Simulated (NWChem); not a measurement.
## Which level was it?

C7H8OSi has 17 atoms, charge 0, and is taken as a singlet. SMILES: `C1=C[C@H]2C=C[Si@H](C=C2)O1`. The coordinates come from a GFN2-xTB relaxation.

```xyz
17

C    -0.7125   -1.7877    0.0000
C    -1.4632   -0.6930    0.0000
C    -0.9741    0.7465    0.0000
C    -0.1829    0.9935    1.2625
C     1.0436    0.5131    1.4314
Si    1.6361   -0.5533    0.0000
C     1.0436    0.5131   -1.4314
C    -0.1829    0.9935   -1.2625
O     0.6325   -1.8693    0.0000
H    -1.1740   -2.7696    0.0000
H    -2.5336   -0.8300    0.0000
H    -1.8528    1.3975    0.0000
H    -0.6883    1.5694    2.0289
H     1.5816    0.7002    2.3484
H     2.9336   -1.1934    0.0000
H     1.5816    0.7002   -2.3484
H    -0.6883    1.5694   -2.0289
```

A calculation with NWChem 7.3.0 gave:

- total energy: -630.0667 Eh
- dipole moment: 1.78 D
- HOMO energy: -8.55 eV
- LUMO energy: 3.19 eV
- HOMO–LUMO gap: 11.74 eV
- largest force: 1.763 eV/Å

Q: Which of these levels gave the numbers?
A. HF/3-21G
B. HF/STO-3G
C. B3LYP/6-31G* (spherical functions)
D. B3LYP/6-31G* (Cartesian functions)

A: A. The others give -636.2288 Eh (B3LYP/6-31G* (spherical functions)), -636.2368 Eh (B3LYP/6-31G* (Cartesian functions)), -625.8969 Eh (HF/STO-3G).

Timing: 4 timed runs behind this (inputs of 17 atoms) took 19 s to 1.9 min of wall time each, on one thread of Intel Xeon 6975P-C (Granite Rapids). Launch command of the longest: `nwchem c7h8osi.nw > c7h8osi.out`. The hosts were shared with other jobs.
